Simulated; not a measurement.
`O=C=[N][Ga]([N]=C=O)[N]=C=O`. Total charge 0; spin multiplicity 1.

```xyz
10

O    -1.718    0.963    3.442
C    -1.081    0.921    2.472
N    -0.387    0.948    1.488
Ga    0.000    0.000    0.000
N     1.223    0.623   -1.174
C     1.970    1.549   -1.360
O     2.713    2.407   -1.606
N    -0.835   -1.570   -0.314
C    -0.890   -2.470   -1.112
O    -0.996   -3.372   -1.836
```

Q: List the harmonic frequencies (cm⁻¹, unscaled) at PBE0-D4/def2-TZVP. (Best estimate.)

A: Computed: 30, 35, 35, 61, 61, 78, 190, 196, 196, 463, 539, 539, 648, 648, 649, 669, 681, 681, 1461, 1461, 1463, 2357, 2357, 2400.

Q: Is this a minimum?

A: Yes, all 24 modes are real.

Q: Give the ideal-gas thermochemistry at 298.15 K and 1 bar (rigid rotor, harmonic oscillator; point group C3h, symmetry number 3).

A: Zero-point energy 107.1 kJ/mol; H(298) − E = 138.4 kJ/mol; entropy 465.3 J/(mol·K), of which translation 174.7, rotation 121.9, vibration 168.8; G(298) − E = -0.3 kJ/mol. Modes under 100 cm⁻¹ are hindered rotations or soft bends, so the harmonic entropy is rough.

Wall times of runs on this molecule (10 atoms): PBE0-D4/def2-TZVP relaxation, 58 s; PBE0-D4/def2-TZVP vibrational analysis, 3.5 min. They ran on one NVIDIA H100 GPU, with 2 threads of AMD EPYC 7R13. The hosts and some GPUs were shared, and the program was a development build.
